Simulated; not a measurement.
Born–Oppenheimer molecular dynamics of BH8NOSi (12 atoms, charge 0, multiplicity 1). It starts at the highest image of a converged band, a first-order saddle point between two minima.

Level of theory: RKS B3LYP/6-31G*.

```
ensemble                      : NVE (velocity Verlet)
time step                     : 0.5 fs
steps asked                   : 187
starting velocities drawn for : 100 K
seed                          : 9732
```

Frames 1 fs apart, positions in Å, forces in eV/Å.

Velocities at 75 fs (Å/ps):

```
B -11.07 10.36 -0.02
N 1.66 1.89 1.33
H -17.26 21.80 -8.84
H -26.23 12.02 13.16
H -8.68 -12.57 -6.38
H 16.27 -14.46 -0.60
O -9.34 3.73 -0.74
Si 7.55 -4.92 -0.16
H 2.12 -11.58 9.21
H 17.20 -12.06 9.28
H 9.42 -0.46 4.56
H 40.56 -42.17 -22.46
```

```xyz
12
Properties=species:S:1:pos:R:3:forces:R:3 time_fs=75 energy_less_start_eV=-0.596 T=560
B -0.009 0.514 0.426 -1.38 0.92 -0.22
N 0.329 -0.593 2.071 3.46 0.55 -1.28
H 0.672 -1.484 1.672 -0.98 0.39 -0.04
H 1.109 -0.387 2.724 -0.84 0.50 -0.16
H 1.060 0.451 -0.052 0.84 -0.03 0.00
H -0.796 -0.333 0.077 -0.20 0.09 -0.09
O -0.524 1.876 0.553 0.39 -1.09 0.36
Si -1.864 2.808 0.227 0.88 -0.86 0.58
H -3.085 1.981 0.394 -0.28 0.02 -0.21
H -1.956 3.898 1.242 0.05 0.04 -0.12
H -1.768 3.400 -1.133 -0.12 0.02 -0.02
H -0.510 -0.689 2.555 -1.80 -0.57 1.19
12
Properties=species:S:1:pos:R:3:forces:R:3 time_fs=76 energy_less_start_eV=-0.582 T=550
B -0.021 0.525 0.426 -0.99 0.66 -0.36
N 0.332 -0.591 2.072 3.74 1.33 -1.86
H 0.651 -1.461 1.662 -0.33 -0.24 -0.39
H 1.080 -0.372 2.737 -0.31 0.44 0.03
H 1.056 0.438 -0.058 0.63 0.09 0.12
H -0.780 -0.347 0.076 -0.33 0.19 -0.07
O -0.534 1.879 0.552 0.79 -1.41 0.41
Si -1.857 2.803 0.227 0.32 -0.64 0.61
H -3.084 1.970 0.402 -0.16 0.13 -0.25
H -1.939 3.886 1.250 0.02 0.06 -0.14
H -1.759 3.400 -1.129 -0.14 0.04 -0.06
H -0.480 -0.734 2.540 -3.26 -0.66 1.95
12
Properties=species:S:1:pos:R:3:forces:R:3 time_fs=77 energy_less_start_eV=-0.627 T=584
B -0.033 0.536 0.425 -0.48 0.33 -0.53
N 0.338 -0.588 2.071 1.67 1.77 -1.27
H 0.627 -1.440 1.649 0.36 -0.88 -0.73
H 1.047 -0.354 2.750 0.30 0.37 0.31
H 1.057 0.426 -0.063 0.30 0.23 0.27
H -0.768 -0.359 0.074 -0.42 0.30 -0.04
O -0.542 1.882 0.552 1.20 -1.71 0.48
Si -1.849 2.798 0.227 -0.27 -0.37 0.60
H -3.085 1.960 0.408 -0.03 0.24 -0.29
H -1.921 3.875 1.258 -0.01 0.08 -0.16
H -1.751 3.400 -1.125 -0.15 0.04 -0.08
H -0.480 -0.785 2.542 -2.49 -0.40 1.45
12
Properties=species:S:1:pos:R:3:forces:R:3 time_fs=78 energy_less_start_eV=-0.645 T=597
B -0.046 0.548 0.424 0.04 -0.07 -0.69
N 0.344 -0.584 2.070 -1.26 1.42 -0.17
H 0.606 -1.428 1.629 0.85 -1.08 -0.82
H 1.017 -0.332 2.766 0.75 0.24 0.47
H 1.061 0.417 -0.066 -0.03 0.36 0.41
H -0.760 -0.368 0.072 -0.48 0.41 -0.02
O -0.550 1.883 0.552 1.60 -1.95 0.55
Si -1.841 2.792 0.227 -0.86 -0.06 0.54
H -3.086 1.952 0.411 0.08 0.32 -0.31
H -1.904 3.865 1.263 -0.04 0.10 -0.17
H -1.745 3.400 -1.122 -0.15 0.03 -0.09
H -0.503 -0.840 2.558 -0.49 0.27 0.29
12
Properties=species:S:1:pos:R:3:forces:R:3 time_fs=79 energy_less_start_eV=-0.548 T=523
B -0.059 0.559 0.423 0.50 -0.49 -0.79
N 0.350 -0.578 2.069 -3.16 0.51 0.58
H 0.593 -1.425 1.602 1.04 -0.63 -0.50
H 0.994 -0.308 2.786 0.85 0.01 0.34
H 1.064 0.411 -0.064 -0.30 0.47 0.51
H -0.757 -0.374 0.070 -0.52 0.51 -0.01
O -0.557 1.883 0.552 1.95 -2.11 0.62
Si -1.834 2.787 0.228 -1.41 0.28 0.45
H -3.086 1.947 0.411 0.16 0.37 -0.32
H -1.887 3.855 1.267 -0.07 0.12 -0.16
H -1.740 3.401 -1.120 -0.14 0.02 -0.09
H -0.531 -0.892 2.576 1.12 0.93 -0.64
12
Properties=species:S:1:pos:R:3:forces:R:3 time_fs=80 energy_less_start_eV=-0.401 T=410
B -0.071 0.571 0.421 0.86 -0.91 -0.84
N 0.353 -0.573 2.068 -3.77 -0.46 0.93
H 0.590 -1.429 1.570 1.02 0.20 0.08
H 0.979 -0.283 2.809 0.65 -0.30 -0.09
H 1.065 0.409 -0.058 -0.47 0.54 0.54
H -0.758 -0.374 0.067 -0.54 0.57 0.00
O -0.563 1.883 0.552 2.24 -2.17 0.70
Si -1.827 2.782 0.229 -1.89 0.65 0.33
H -3.084 1.946 0.408 0.19 0.38 -0.32
H -1.871 3.847 1.270 -0.10 0.15 -0.15
H -1.737 3.402 -1.118 -0.13 0.00 -0.06
H -0.549 -0.936 2.589 1.94 1.36 -1.11
12
Properties=species:S:1:pos:R:3:forces:R:3 time_fs=81 energy_less_start_eV=-0.292 T=327
B -0.083 0.581 0.418 1.12 -1.30 -0.83
N 0.354 -0.568 2.067 -3.58 -1.13 1.06
H 0.596 -1.430 1.538 0.92 0.94 0.63
H 0.971 -0.262 2.832 0.36 -0.59 -0.62
H 1.062 0.413 -0.047 -0.52 0.56 0.50
H -0.765 -0.369 0.065 -0.54 0.59 0.01
O -0.568 1.880 0.553 2.43 -2.11 0.78
Si -1.820 2.776 0.229 -2.25 1.00 0.19
H -3.081 1.948 0.402 0.17 0.36 -0.30
H -1.855 3.840 1.271 -0.12 0.17 -0.14
H -1.735 3.403 -1.117 -0.11 -0.03 -0.03
H -0.549 -0.966 2.592 2.13 1.54 -1.24
12
Properties=species:S:1:pos:R:3:forces:R:3 time_fs=82 energy_less_start_eV=-0.284 T=320
B -0.094 0.590 0.414 1.27 -1.65 -0.77
N 0.353 -0.563 2.068 -2.93 -1.36 1.00
H 0.611 -1.423 1.513 0.82 1.36 0.98
H 0.965 -0.246 2.848 0.13 -0.78 -1.05
H 1.053 0.421 -0.031 -0.45 0.53 0.41
H -0.777 -0.358 0.063 -0.54 0.55 0.00
O -0.571 1.877 0.555 2.50 -1.90 0.86
Si -1.815 2.772 0.230 -2.47 1.33 0.05
H -3.076 1.954 0.393 0.10 0.29 -0.26
H -1.841 3.835 1.271 -0.14 0.18 -0.12
H -1.734 3.403 -1.117 -0.09 -0.05 0.00
H -0.529 -0.982 2.582 1.81 1.48 -1.09
12
Properties=species:S:1:pos:R:3:forces:R:3 time_fs=83 energy_less_start_eV=-0.371 T=387
B -0.103 0.598 0.410 1.31 -1.94 -0.67
N 0.349 -0.560 2.069 -1.84 -1.07 0.65
H 0.634 -1.403 1.497 0.73 1.43 1.07
H 0.962 -0.237 2.855 0.04 -0.80 -1.23
H 1.040 0.435 -0.011 -0.27 0.45 0.26
H -0.794 -0.342 0.061 -0.52 0.46 -0.03
O -0.572 1.872 0.557 2.45 -1.54 0.92
Si -1.810 2.768 0.231 -2.56 1.61 -0.07
H -3.071 1.963 0.382 -0.01 0.20 -0.22
H -1.828 3.831 1.270 -0.16 0.19 -0.10
H -1.734 3.403 -1.117 -0.06 -0.07 0.02
H -0.492 -0.984 2.563 0.88 1.08 -0.61
12
Properties=species:S:1:pos:R:3:forces:R:3 time_fs=84 energy_less_start_eV=-0.461 T=455
B -0.112 0.604 0.405 1.21 -2.17 -0.54
N 0.345 -0.557 2.070 -0.22 -0.19 -0.13
H 0.665 -1.369 1.491 0.68 1.15 0.90
H 0.958 -0.236 2.850 0.11 -0.64 -1.13
H 1.025 0.454 0.011 0.03 0.32 0.07
H -0.816 -0.322 0.058 -0.48 0.34 -0.06
O -0.572 1.867 0.560 2.28 -1.07 0.98
Si -1.806 2.764 0.232 -2.51 1.82 -0.17
H -3.065 1.973 0.368 -0.14 0.09 -0.17
H -1.817 3.830 1.267 -0.17 0.19 -0.08
H -1.734 3.403 -1.116 -0.03 -0.09 0.04
H -0.447 -0.975 2.538 -0.76 0.23 0.29
12
Properties=species:S:1:pos:R:3:forces:R:3 time_fs=85 energy_less_start_eV=-0.458 T=453
B -0.119 0.608 0.399 1.03 -2.34 -0.41
N 0.340 -0.554 2.071 1.53 1.10 -1.17
H 0.701 -1.324 1.493 0.65 0.58 0.49
H 0.956 -0.241 2.834 0.31 -0.32 -0.73
H 1.010 0.475 0.035 0.38 0.16 -0.12
H -0.842 -0.298 0.055 -0.41 0.19 -0.09
O -0.571 1.860 0.563 2.00 -0.50 1.03
Si -1.804 2.761 0.233 -2.35 1.95 -0.22
H -3.061 1.985 0.353 -0.28 -0.02 -0.12
H -1.807 3.830 1.264 -0.18 0.18 -0.06
H -1.735 3.401 -1.115 0.01 -0.09 0.04
H -0.409 -0.965 2.515 -2.69 -0.91 1.37
12
Properties=species:S:1:pos:R:3:forces:R:3 time_fs=86 energy_less_start_eV=-0.446 T=446
B -0.126 0.610 0.393 0.82 -2.46 -0.28
N 0.336 -0.551 2.072 2.00 1.93 -1.68
H 0.744 -1.274 1.500 0.63 -0.13 -0.04
H 0.956 -0.249 2.812 0.59 0.10 -0.08
H 0.999 0.498 0.056 0.70 -0.03 -0.31
H -0.873 -0.273 0.051 -0.31 0.04 -0.13
O -0.569 1.854 0.567 1.66 0.12 1.06
Si -1.801 2.758 0.234 -2.13 1.99 -0.23
H -3.059 1.996 0.337 -0.38 -0.11 -0.06
H -1.799 3.832 1.261 -0.19 0.16 -0.05
H -1.736 3.399 -1.113 0.05 -0.09 0.02
H -0.396 -0.963 2.506 -3.42 -1.54 1.78
```

Of the whole run (94 fs, mean temperature of the second half 448 K): The conserved energy stayed within 0.36 meV per atom of its start (net change -0.14 meV per atom), so the integration is sound. The kinetic energy rose, since the run started high on the potential surface and went downhill. It ends in pieces (BH5OSi + H3N), so much of that is their flight and rotation, not heat. A run of 0.093 ps of so small a system gives no equilibrium averages. The orbitals stay closed-shell, which can raise the energy where a bond breaks towards radicals; this wasn't checked here.

Run time: 9.6 min on 1 thread of Arm Neoverse V2 (shared host), peak memory 0.15 GiB.
